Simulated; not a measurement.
All-electron atom: Am LXIV in [Ar] 3d10 4s2 4p2. Method: Dirac Kohn-Sham, LB94 model potential, spin-unpolarised, spherical densities, finite nucleus; open shells fill j = l - 1/2 first; Fermi nuclear charge, rms radius 5.9048 fm; computed with a radial shooting solver on a logarithmic mesh with Libxc functionals.

Normalised radial functions P(r) = r R(r) (large component), r in bohr:

```
   r/bohr * 3d5/2 (the largest magnitude, 2.8, reaches the edge; | marks zero)
0.0006734 *
0.0009576 *
 0.001362 *
 0.001952 *
 0.002775 *
 0.003977 *
 0.005656 *
 0.008106 *
  0.01153 |*
  0.01639 |  *
  0.02349 |      *
   0.0334 |             *
  0.04788 |                          *
  0.06808 |                                          *
  0.09758 |                                                      *
   0.1387 |                                                   *
   0.1973 |                               *
   0.2828 |          *
   0.4021 | *
   0.5763 *
   0.8195 *
```

3d5/2: eigenvalue -7577.2 eV, 0 radial nodes, <r> = 0.131 bohr, 90 % of the charge inside 0.201 bohr.

Cost: the run behind this needed 0.06 s of wall time on one thread (processor not recorded).
